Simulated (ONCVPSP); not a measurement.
**Transferability test, ONCV potential for astatine (At)**

| Property | Result |
| --- | --- |
| Element | At (Z = 85) |
| Generator | ONCVPSP 4.0.1 |
| Type | optimised norm-conserving Vanderbilt (ONCV) |
| Functional | PBEsol |
| Relativity | scalar-relativistic |
| Frozen core | [Xe] 4f14 5d10 |
| Valence charge | 7 |
| Reference configuration | 6s2 6p5 |
| Partial waves | 6s: rc 1.75 bohr, ncon 4, nbas 9, qcut 3.2 1/bohr, 1 projector; 6p: rc 1.80 bohr, ncon 4, nbas 8, qcut 5.4 1/bohr, 2 projectors, debl 1.4 Ha |
| Local potential | polynomial inside 1.65 bohr (lpopt 5, dvloc0 0 Ha) |
| Core correction | Teter function, fcfact 3, rcfact 1.1 |

Energies are relative to the spin-unpolarised reference configuration 6s2 6p5; without spin polarisation the order of configurations can differ from experiment.

```json
{"valence configuration": "6s2 6p4", "charge": "+1", "ΔE all-electron (eV)": "10.520", "error AE − PS (meV)": "-9.7"}
{"valence configuration": "6s2 6p3", "charge": "+2", "ΔE all-electron (eV)": "29.276", "error AE − PS (meV)": "-41"}
{"valence configuration": "6s2 6p2", "charge": "+3", "ΔE all-electron (eV)": "56.973", "error AE − PS (meV)": "-106"}
{"valence configuration": "6s2 6p4.5", "charge": "+0.5", "ΔE all-electron (eV)": "4.282", "error AE − PS (meV)": "-3.0"}
```

Levels in the configuration 6s2 6p2:

```csv
level,all-electron (eV),pseudo (eV)
6s,-47.403,-47.521
6p,-32.377,-32.443
```

Note: ghosts flagged at negative energy: s at -63.7 eV, p at -116.7 eV; no localised positive-energy state flagged. A true bound ghost makes a file unfit for plane-wave use.

The ONCVPSP run behind this took 3.1 s (wall time) on one thread (processor not recorded).
